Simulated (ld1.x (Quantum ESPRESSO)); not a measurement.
**Building the PAW potential for terbium (Tb) (LDA (PZ), non-relativistic).**

The input file (ld1.x (Quantum ESPRESSO) 7.5):

```
&input
   title='Tb', zed=65., rel=0, dft='PZ', iswitch=3,
   config='[Xe] 4f9 5d0 6s2 6p0',
   nld=4, rlderiv=4.60, eminld=-5.0, emaxld=5.0, deld=0.02
 /
 &inputp
   pseudotype=3, lpaw=.true., tm=.true., lloc=-1, rcloc=4.20,
   nlcc=.true., new_core_ps=.true., rcore=0.55,
   which_augfun='PSQ', rmatch_augfun=0.50,
   file_pseudopw='Tb.UPF', file_wfcaegen='ae.wfc', file_wfcncgen='nc.wfc', file_beta='beta', file_chi='chi', file_wfcusgen='us.wfc'
 /
8
5S  1  0   2.00   0.00  1.90  2.40  0.0
6S  2  0   2.00   0.00  1.90  2.40  0.0
5P  2  1   6.00   0.00  2.55  2.75  0.0
6P  3  1   0.00   0.00  2.55  2.75  0.0
5D  3  2   0.00   0.00  3.85  4.25  0.0
5D  3  2   0.00   0.25  3.85  4.25  0.0
4F  4  3   9.00   0.00  0.70  0.90  0.0
4F  4  3   0.00   2.05  0.70  0.90  0.0
 &test
   configts(1)='4f9 5s2 5p6 5d0 6s2 6p0'
 /
```

Command:

```bash
ld1.x < Tb.in > Tb.out
```

The program printed (shortened: banner, matrices, multipoles, cross overlaps and the repeated all-electron block are left out):

```
[... start of the log left out ...]
     s(4F/4F) =  1.000000  <r> =   0.8539  <r2> =    0.9824  r(max) =   0.5423
     s(5D/5D) =  1.000000  <r> =   3.0894  <r2> =   11.9984  r(max) =   2.0660
     s(6S/6S) =  1.000000  <r> =   4.3736  <r2> =   21.7388  r(max) =   3.7177
     s(6P/6P) =  1.000000  <r> =   5.8455  <r2> =   39.1873  r(max) =   4.8945

     ------------------------ End of All-electron run ------------------------

     --------------------- Generating PAW atomic setup --------------------

      Generating local potential from pseudized AE potential:
      Matching radius rcloc =   4.2000

      Local pseudo, rcloc= 4.160 Estimated cut-off energy=     3.66 Ry

      Computing core charge for nlcc:

       r > 0.56 : true rho core
      Core charge pseudized with two Bessel functions
      Integrated core pseudo-charge :  21.75
      Wfc-us  5S rcutus= 2.400  Estimated cut-off energy=     9.66 Ry
      Wfc-us  6S rcutus= 2.400  Estimated cut-off energy=    19.58 Ry
      Wfc-us  5P rcutus= 2.720  Estimated cut-off energy=    11.63 Ry
      Wfc-us  6P rcutus= 2.720  Estimated cut-off energy=    21.71 Ry
      Wfc-us  5D rcutus= 4.266  Estimated cut-off energy=     6.40 Ry
      Wfc-us  5D rcutus= 4.266  Estimated cut-off energy=    11.55 Ry
      Wfc-us  4F rcutus= 0.905  Estimated cut-off energy=   190.74 Ry
      Wfc-us  4F rcutus= 0.905  Estimated cut-off energy=   208.35 Ry

     Required augmentation: PSQ   radius:    0.500000

 %%%%%%%%%%%%%%%%%%%%%%%%%%%%%%%%%%%%%%%%%%%%%%%%%%%%%%%%%%%%%%%%%%%%%%%%%%%%%%
     Error in routine find_q (1):
     too many iterations
 %%%%%%%%%%%%%%%%%%%%%%%%%%%%%%%%%%%%%%%%%%%%%%%%%%%%%%%%%%%%%%%%%%%%%%%%%%%%%%

     stopping ...
```

The run stopped because no Bessel wave vectors were found for the pseudised augmentation function at its matching radius.

The run took about 0.12 s on one core of a shared server CPU.
